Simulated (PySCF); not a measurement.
C2F3, charge +1, singlet, geometry from GFN2-xTB (a state made from the parent by changing its charge). Base run: M062X/6-31G** (PySCF).

PySCF was given this input:
```python
from pyscf import gto, scf, dft

mol = gto.Mole()
mol.atom = '''
    F     1.155346   -0.278591    1.659219
    C     0.647915   -0.219460    0.549129
    C    -0.304793    0.090071   -0.337742
    F    -0.229139    1.148363   -1.060218
    F    -1.154955   -0.783512   -0.739925
'''
mol.basis = '6-31g**'
mol.charge = 1
mol.spin = 0
mol.verbose = 4
mol.symmetry = True
mol.build()

mf = dft.RKS(mol)
mf.xc = 'm062x'
mf.kernel()
mf.analyze()
```

Variants of this job, named by their change:

```tsv
change	ΔE vs base (mEh)	point group used	SCF cycles
base	0.000	Cs	11
irrep_nelec = A':24 A":14	157.7	Cs	10
symmetry = off	0.000	C1	11
irrep_nelec = A':28 A":10	963.7	Cs	18
```
